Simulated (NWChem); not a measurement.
System: C2H3FN2Si; SMILES N#C/C=N/[SiH2]F

Here is an NWChem input.

```
start job
memory heap 200 mb stack 900 mb global 1100 mb
geometry units angstroms noautosym nocenter noautoz
  N     -0.113784    -3.556471     0.000000
  C     -0.217270    -2.398930     0.000000
  C     -0.397996    -0.958285     0.000000
  N      0.599043    -0.171668     0.000000
  Si     0.522313     1.570424     0.000000
  F     -1.011207     2.082464     0.000000
  H     -1.449710    -0.639871     0.000000
  H      1.191754     2.036404    -1.232558
  H      1.191754     2.036404     1.232558
end
basis spherical
  * library 6-31g*
end
dft
  xc b3lyp
  iterations 150
end
cosmo
  do_cosmo_smd true
  solvent toluene
end
task dft energy
```

Excerpt of the output:

```
             Northwest Computational Chemistry Package (NWChem) 7.3.0
             --------------------------------------------------------

                             Geometry "geometry" -> ""
                             -------------------------

 Output coordinates in angstroms (scale by  1.889725989 to convert to a.u.)

  No.       Tag          Charge          X              Y              Z
 ---- ---------------- ---------- -------------- -------------- --------------
    1 N                    7.0000    -0.11378400    -3.55647100     0.00000000
    2 C                    6.0000    -0.21727000    -2.39893000     0.00000000
    3 C                    6.0000    -0.39799600    -0.95828500     0.00000000
    4 N                    7.0000     0.59904300    -0.17166800     0.00000000
    5 Si                  14.0000     0.52231300     1.57042400     0.00000000
    6 F                    9.0000    -1.01120700     2.08246400     0.00000000
    7 H                    1.0000    -1.44971000    -0.63987100     0.00000000
    8 H                    1.0000     1.19175400     2.03640400    -1.23255800
    9 H                    1.0000     1.19175400     2.03640400     1.23255800

 Effective nuclear repulsion energy (a.u.)     250.0109798198

                                 NWChem DFT Module
                                 -----------------

 Summary of "ao basis" -> "ao basis" (spherical)
 ------------------------------------------------------------------------------
       Tag                 Description            Shells   Functions and Types
 ---------------- ------------------------------  ------  ---------------------
 N                           6-31g*                  6       14   3s2p1d
 C                           6-31g*                  6       14   3s2p1d
 Si                          6-31g*                  8       18   4s3p1d
 F                           6-31g*                  6       14   3s2p1d
 H                           6-31g*                  2        2   2s

 in cosmo_initialize ...
 calling solv_data for solv:toluene

 solvent parameters
 solvname_short: toluene
 solvname_long:  toluene
 dielec:        2.3741
 dielecinf:     2.2383
 nonaqueous SMD model solvent descriptors
 dielec:        2.3741
 sola:          0.0000
 solb:          0.1400
 solc:          0.8570
 solg:         40.2000
 solh:          0.0000
 soln:          1.4961

          ---------------
          -cosmo- solvent
          ---------------
 Cosmo: York-Karplus, doi: 10.1021/jp992097l
 dielectric constant -eps-     =   2.37
 screen = (eps-1)/(eps    )    =   0.57879
 surface charge correction     = lagrangian

   van der Waals surface
 --------------------------

 ---------- ATOMIC COORDINATES (A.U.) ------------ VDWR(ANG.) --
     1   -0.21502058   -6.72075568    0.00000000     1.890
     2   -0.41058077   -4.53332037    0.00000000     1.850
     3   -0.75210338   -1.81089607    0.00000000     1.850
     4    1.13202713   -0.32440548    0.00000000     1.890
     5    0.98702845    2.96767105    0.00000000     2.470
     6   -1.91090415    3.93528634    0.00000000     1.730
     7   -2.73955466   -1.20918086    0.00000000     1.200
     8    2.25208851    3.84824556   -2.32919689     1.200
     9    2.25208851    3.84824556    2.32919689     1.200
 number of segments per atom =        128
 number of   points per atom =        128
 atom (   nspa,  nppa )
 ----------------------
    1 (     92,     0 )       0
    2 (     56,     0 )       0
    3 (     38,     0 )       0
    4 (     44,     0 )       0
    5 (     86,     0 )       0
    6 (     68,     0 )       0
    7 (     52,     0 )       0
    8 (     32,     0 )       0
    9 (     32,     0 )       0
 number of -cosmo- surface points =      500
 molecular surface =    140.721 angstrom**2
 molecular volume  =    122.452 angstrom**3
 -lineq- algorithm             =   0
 -bem- low  level              =   3
 -bem- from -octahedral-
 gaussian surface charge width =   4.50000
 degree of switching           =   1.00000
 switching function tolerance  =   0.00010
 atomic radii =
 --------------
    1  7.000  1.890
    2  6.000  1.850
    3  6.000  1.850
    4  7.000  1.890
    5 14.000  2.470
    6  9.000  1.730
    7  1.000  1.200
    8  1.000  1.200
    9  1.000  1.200
 ...... end of -cosmo- initialization ......

 nat:                     9
 ixmem:                  4523
 calling mnsol_interface()
 G(SMD-CDS) energy (kcal/mol)  =     0.837
 SMD-CDS SASA (angstrom**2)    =   154.123

            General Information
            -------------------
          SCF calculation type: DFT
          Wavefunction type:  closed shell.
          No. of atoms     :     9
          No. of electrons :    52
           Alpha electrons :    26
            Beta electrons :    26
          Charge           :     0
          Spin multiplicity:     1
          Use of symmetry is: off; symmetry adaption is: off
          Maximum number of iterations: 150
          AO basis - number of functions:    94
                     number of shells:    44
          Convergence on energy requested:  1.00D-06
          Convergence on density requested:  1.00D-05
          Convergence on gradient requested:  5.00D-04

              XC Information
              --------------
                         B3LYP Method XC Potential
                     Hartree-Fock (Exact) Exchange  0.200
                        Slater Exchange Functional  0.800 local
                    Becke 1988 Exchange Functional  0.720 non-local
              Lee-Yang-Parr Correlation Functional  0.810
                  VWN I RPA Correlation Functional  0.190 local

             Grid Information
             ----------------
          Grid used for XC integration:  medium
          Radial quadrature: Mura-Knowles
          Angular quadrature: Lebedev.
          Tag              B.-S. Rad. Rad. Pts. Rad. Cut. Ang. Pts.
          ---              ---------- --------- --------- ---------
          N                   0.65       49          13.0       434
          C                   0.70       49          12.0       434
          Si                  1.10       88          11.0       590
          F                   0.50       49          11.0       434
          H                   0.35       45          12.0       434
          Grid pruning is: on
          Number of quadrature shells:   468
          Spatial weights used:  Erf1

      Superposition of Atomic Density Guess
      -------------------------------------

 Sum of atomic energies:        -573.59232195

      Non-variational initial energy
      ------------------------------

 Total energy =    -575.864276
 1-e energy   =   -1286.846533
 2-e energy   =     460.971277
 HOMO         =      -0.311829
 LUMO         =      -0.077805

   convergence    iter        energy       DeltaE   RMS-Dens  Diis-err
 ---------------- ----- ----------------- --------- --------- ---------
     COSMO gas phase
 d= 0,ls=0.0,diis     1   -576.7075948323 -8.27D+02  2.30D-02  1.32D+00
 d= 0,ls=0.0,diis     2   -576.2674242205  4.40D-01  1.53D-02  5.46D+00
 d= 0,ls=0.0,diis     3   -576.8614022765 -5.94D-01  3.35D-03  1.34D-01
 d= 0,ls=0.0,diis     4   -576.8683369740 -6.93D-03  1.73D-03  7.27D-02
 d= 0,ls=0.0,diis     5   -576.8752334948 -6.90D-03  5.64D-04  4.51D-03
  Resetting Diis
 d= 0,ls=0.0,diis     6   -576.8757083186 -4.75D-04  1.82D-04  8.16D-04
 d= 0,ls=0.0,diis     7   -576.8757897508 -8.14D-05  5.05D-05  8.56D-06
 d= 0,ls=0.0,diis     8   -576.8757885042  1.25D-06  3.10D-05  2.08D-05
 d= 0,ls=0.0,diis     9   -576.8757906214 -2.12D-06  7.81D-06  1.31D-06
 d= 0,ls=0.0,diis    10   -576.8757907663 -1.45D-07  1.97D-06  7.13D-08

   convergence    iter        energy       DeltaE   RMS-Dens  Diis-err
 ---------------- ----- ----------------- --------- --------- ---------
     COSMO solvation phase
 d= 0,ls=0.0,diis     1   -576.8796909613 -3.90D-03  1.43D-03  1.95D-03
 d= 0,ls=0.0,diis     2   -576.8794635556  2.27D-04  5.22D-04  7.04D-03
 d= 0,ls=0.0,diis     3   -576.8802549819 -7.91D-04  1.42D-04  8.80D-05
 d= 0,ls=0.0,diis     4   -576.8802609965 -6.01D-06  5.30D-05  4.13D-05
 d= 0,ls=0.0,diis     5   -576.8802646029 -3.61D-06  1.85D-05  7.49D-06
 d= 0,ls=0.0,diis     6   -576.8802653593 -7.56D-07  6.66D-06  6.41D-07

         Total DFT energy =     -576.880265359306
      One electron energy =    -1289.377840137502
           Coulomb energy =      519.923674779361
    Exchange-Corr. energy =      -57.190034740597
 Nuclear repulsion energy =      250.010979819836

             COSMO energy =       -0.247045080404

 Numeric. integr. density =       51.999990630470

                                COSMO-SMD solvation results
                                ---------------------------

             internal energy in gas <Psi(g)|H|Psi(g)> =      -576.875790766330
         internal energy in solvent <Psi(s)|H|Psi(s)> =      -576.875144592039
                               delta internal energy  =         0.000646174291 (    0.41 kcal/mol)
   total free energy in solvent <Psi(s)|H+V/2|Psi(s)> =      -576.881599953784
 polarization energy contribution <Psi(s)|V/2|Psi(s)> =        -0.006455361745 (   -4.05 kcal/mol)
    total free energy in solvent including G(SMD-CDS) =      -576.880265359306
                       G(SMD-CDS) energy contribution =         0.001334594479 (    0.84 kcal/mol)
     1 M fixed-concentration free energy of solvation =        -0.004474592975 (   -2.81 kcal/mol)

                       DFT Final Molecular Orbital Analysis
                       ------------------------------------

 Vector   24  Occ=2.000000D+00  E=-3.575756D-01
              MO Center= -1.6D-01, -2.8D+00, -3.2D-09, r^2= 1.9D+00
   Bfn.  Coefficient  Atom+Function         Bfn.  Coefficient  Atom+Function
  ----- ------------  ---------------      ----- ------------  ---------------
     3      0.457620  1 N  px                17      0.388622  2 C  px
     7      0.264985  1 N  px                21      0.213481  2 C  px
    46      0.097072  4 N  py                31     -0.095943  3 C  px
    89      0.075369  7 H  s                 64     -0.059415  5 Si py
    78      0.058972  6 F  py                90      0.049985  7 H  s

 Vector   25  Occ=2.000000D+00  E=-3.290027D-01
              MO Center=  3.2D-01, -6.5D-01, -8.1D-09, r^2= 6.0D+00
   Bfn.  Coefficient  Atom+Function         Bfn.  Coefficient  Atom+Function
  ----- ------------  ---------------      ----- ------------  ---------------
     5      0.309952  1 N  pz                47     -0.300212  4 N  pz
    33     -0.225345  3 C  pz                92     -0.213454  8 H  s
    94      0.213454  9 H  s                 19      0.208589  2 C  pz
    51     -0.204741  4 N  pz                 9      0.189310  1 N  pz
    65      0.179286  5 Si pz                37     -0.145315  3 C  pz

 Vector   26  Occ=2.000000D+00  E=-2.935714D-01
              MO Center=  3.9D-01, -2.8D-01, -1.2D-09, r^2= 1.9D+00
   Bfn.  Coefficient  Atom+Function         Bfn.  Coefficient  Atom+Function
  ----- ------------  ---------------      ----- ------------  ---------------
    45      0.437302  4 N  px                49      0.315064  4 N  px
    46     -0.298901  4 N  py                90      0.215885  7 H  s
    50     -0.192917  4 N  py                48      0.190409  4 N  s
    20     -0.184270  2 C  s                 64      0.167641  5 Si py
    18     -0.152524  2 C  py                89      0.152217  7 H  s

 Vector   27  Occ=0.000000D+00  E=-9.270026D-02
              MO Center=  3.7D-02, -1.2D+00, -3.0D-09, r^2= 3.3D+00
   Bfn.  Coefficient  Atom+Function         Bfn.  Coefficient  Atom+Function
  ----- ------------  ---------------      ----- ------------  ---------------
    51      0.420084  4 N  pz                37     -0.405768  3 C  pz
    33     -0.381784  3 C  pz                47      0.379421  4 N  pz
     5      0.295421  1 N  pz                 9      0.283237  1 N  pz
    19     -0.159243  2 C  pz                92      0.155662  8 H  s
    94     -0.155662  9 H  s                 23     -0.153222  2 C  pz

 Vector   28  Occ=0.000000D+00  E= 4.990411D-03
              MO Center= -2.0D-01, -1.5D+00,  2.3D-08, r^2= 5.6D+00
   Bfn.  Coefficient  Atom+Function         Bfn.  Coefficient  Atom+Function
  ----- ------------  ---------------      ----- ------------  ---------------
    48      0.470866  4 N  s                 67      0.436822  5 Si px
     7      0.421727  1 N  px                90     -0.412747  7 H  s
    21     -0.402009  2 C  px                 3      0.376782  1 N  px
    17     -0.374131  2 C  px                35     -0.339176  3 C  px
    66     -0.268408  5 Si s                 80      0.243008  6 F  s

 Vector   29  Occ=0.000000D+00  E= 2.134921D-02
              MO Center=  4.5D-01,  1.2D+00,  4.6D-08, r^2= 6.0D+00
   Bfn.  Coefficient  Atom+Function         Bfn.  Coefficient  Atom+Function
  ----- ------------  ---------------      ----- ------------  ---------------
    67      0.754721  5 Si px                68     -0.526092  5 Si py
    48     -0.493932  4 N  s                 80      0.454511  6 F  s
    63      0.283754  5 Si px                64     -0.233647  5 Si py
     7     -0.198265  1 N  px                21      0.193516  2 C  px
    17      0.172050  2 C  px                 3     -0.164088  1 N  px

     Multipole analysis of the density
     ---------------------------------

     L   x y z        total         alpha         beta         nuclear
     -   - - -        -----         -----         ----         -------
     0   0 0 0     -0.000000    -26.000000    -26.000000     52.000000

     1   1 0 0     -0.255198      0.958489      0.958489     -2.172176
     1   0 1 0      1.281314      2.605229      2.605229     -3.929145
     1   0 0 1     -0.000000     -0.000000     -0.000000      0.000000

     2   2 0 0    -30.070324    -53.960942    -53.960942     77.851560
     2   1 1 0      3.468862     -8.695253     -8.695253     20.859368
     2   1 0 1      0.000000      0.000000      0.000000      0.000000
     2   0 2 0    -41.216061   -397.436037   -397.436037    753.656013
     2   0 1 1     -0.000000     -0.000000     -0.000000      0.000000
     2   0 0 2    -29.428816    -20.139566    -20.139566     10.850316
```

Level: B3LYP/6-31G* (spherical d), SMD on the gas-phase geometry. Geometry: optimised at B3LYP/6-31G* (spherical d). Solvent: toluene.
